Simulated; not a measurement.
Z-matrix (Å, degrees):
```
C
N 1 1.440
H 1 1.098 2 110.7
H 1 1.098 2 111.7 3 119.6
H 1 1.090 2 111.6 3 -119.3
C 2 1.446 1 112.4 3 -52.6
Si 2 1.725 1 130.1 3 128.5
H 6 1.098 2 111.5 1 -60.7
H 6 1.093 2 110.0 1 179.6
H 6 1.098 2 111.3 1 59.7
N 7 1.718 2 102.8 1 2.9
H 11 1.007 7 118.5 2 -178.1
H 11 1.008 7 129.8 2 4.5
```

Charge 0, multiplicity 1.

Task: List the CAM-B3LYP/def2-TZVPP orbital energies in eV. (Best estimate.)

Result: The calculation gave: Occupied: -1800.41, -391.21, -390.90, -279.44, -279.30, -144.85, -100.25, -100.18, -100.08, -26.87, -25.12, -21.54, -19.24, -16.00, -15.42, -14.39, -14.38, -13.67, -12.50, -11.89, -11.52, -9.64, -7.91, -7.56. Lowest empty: 0.74, 1.69, 2.05, 3.13, 3.22, 3.29, 3.82, 4.06.
